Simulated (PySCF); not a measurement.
## Ionisation energy of Po⁴⁸⁺ by level of theory

Po⁴⁸⁺ [Kr] (1S) → Po⁴⁹⁺ [Ar] 3d10 4s2 4p5 (2P), as a difference of total energies. All numbers are calculated (PySCF 2.14, the spin-free X2C one-electron Hamiltonian (Gaussian nucleus), in an uncontracted even-tempered set (18 s from 6.1 bohr⁻², ratio 2.5; 14 p from 8 bohr⁻², ratio 2.5; 8 d from 14 bohr⁻², ratio 2.5; 4 f from 42 bohr⁻², ratio 2.7; 4 g from 62 bohr⁻², ratio 2.7)). Correlated levels: outer shells: [Ne] frozen; virtual orbitals above 40 to 60 times the deepest correlated orbital energy dropped. The calculations carry no spin-orbit coupling.

| method | ionisation energy (eV) |
| --- | --- |
| UHF | 2794.8 |
| LDA | 2796.6 |
| PBE | 2796.0 |
| PBE0 | 2796.2 |
| r2SCAN | 2796.8 |
| M06 | 2795.6 |
| PW91 | 2796.5 |
| MP2 (outer shells) | 2796.5 |
| SCS-MP2 (outer shells) | 2796.3 |

A first-order spin-orbit estimate (lowest level to lowest level, LS coupling) adds -55.609 eV.

Breit and QED terms and the two-electron picture change are absent.

For comparison: 2740 ± 4 eV (theoretical estimate listed by NIST; NIST Atomic Spectra Database, ionization energies).
